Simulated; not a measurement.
Species: Eu IX. Configuration: [Kr] 4d10 4f2 5s2 5p5 (not the ground configuration). Calculated with a radial shooting solver on a logarithmic mesh with Libxc functionals: scalar-relativistic Kohn-Sham, PBE, spin-polarised, spherical densities, finite nucleus; open shells are filled with parallel spins first (spin-orbit coupling, left out, can overturn this in heavy ions); Fermi nuclear charge, rms radius 5.1115 fm.

Unscreened Slater integrals over Kohn-Sham orbitals (hartree). They are taken over the spin-up orbitals.

integral      value
F0(5p,5p)   0.67955
F2(5p,5p)   0.37070
F0(5p,4f)   0.81678
F2(5p,4f)   0.28481
G2(5p,4f)   0.11694
G4(5p,4f)  0.099043
F0(5p,5s)   0.70876
G1(5p,5s)   0.48397
F0(5p,4d)   0.83416
F2(5p,4d)   0.26330
G1(5p,4d)  0.075065
G3(5p,4d)  0.075066
F0(4f,4f)    1.2844
F2(4f,4f)   0.64076
F4(4f,4f)   0.40865
F6(4f,4f)   0.29597
F0(4f,5s)   0.87761
G3(4f,5s)   0.13664
F0(4f,4d)    1.3469
F2(4f,4d)   0.66846
F4(4f,4d)   0.43264
G1(4f,4d)   0.77949
G3(4f,4d)   0.49972
G5(4f,4d)   0.35632
F0(5s,5s)   0.74385
F0(5s,4d)   0.89876
G2(5s,4d)   0.10074
F0(4d,4d)    1.4293
F2(4d,4d)   0.72996
F4(4d,4d)   0.49054

Derived for the open shells (J is the average intra-shell exchange parameter used in DFT+U). 4f: F4/F2 = 0.638, F6/F2 = 0.462, J = (286 F2 + 195 F4 + 250 F6)/6435 = 0.05236 hartree. 5p: J = F2/5 = 0.07414 hartree.

Timing: the calculation behind this took 0.37 s (wall time) on one thread (processor not recorded).
